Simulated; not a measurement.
Input:
A basis named .json is the Basis Set Exchange file of that set.

Input:
```yaml
crystal:
  periodic: [false, false, false]
  atoms:
    - {symbol: C, position_ang: [0.00154451, 0.01403660, 0.73374003]}
    - {symbol: Cl, position_ang: [-1.47610556, -0.90211484, -0.06598950]}
    - {symbol: Cl, position_ang: [-0.04223645, 1.72656833, -0.11929504]}
    - {symbol: Cl, position_ang: [1.51779688, -0.82940758, -0.07368253]}
basis:
  gaussian:
    orbitals: aug-cc-pV_D+d_Z.json
total_charge: -1
magnetization: {spin_polarized: false}
correlation: {method: ccsd_t, electrons: outside_noble_gas}
output: {forces: true}
```

Task: What final total energy does it print?

Result: -1417.04188 Eh (CCSD(T)/aug-cc-pV(D+d)Z). The basis has 119 functions. The run takes very roughly 100 core-seconds.
